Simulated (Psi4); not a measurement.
H$_{2}$AlFSe$_{2}$ (SMILES [F][Al]([SeH])[SeH]), singlet, geometry from GFN2-xTB (such geometries of metal compounds can be far from the true shape).

Input for Psi4:
```
memory 2 GB

molecule {
0 1
  Al   -0.58401130   -0.26318678    0.19961996
  F    -2.01556300   -0.91156086    0.69048122
  Se   -0.66976336    1.65885463   -1.07421912
  H     0.61360386    1.41594200   -1.69461490
  Se    1.34457018   -1.35328479    0.84457810
  H     2.17517795   -0.17984040    0.69301892
}

set basis cc-pvdz

energy('pbe0')
print_variables()
```

Task: What does this run give for the number of basis functions, nuclear repulsion energy, dipole moment, total energy?

Result: 
```yaml
number_of_basis_functions: 96
nuclear_repulsion_energy: 526.5599 Eh
dipole_moment: 2.26 D
total_energy: -5145.596200 Ha
```
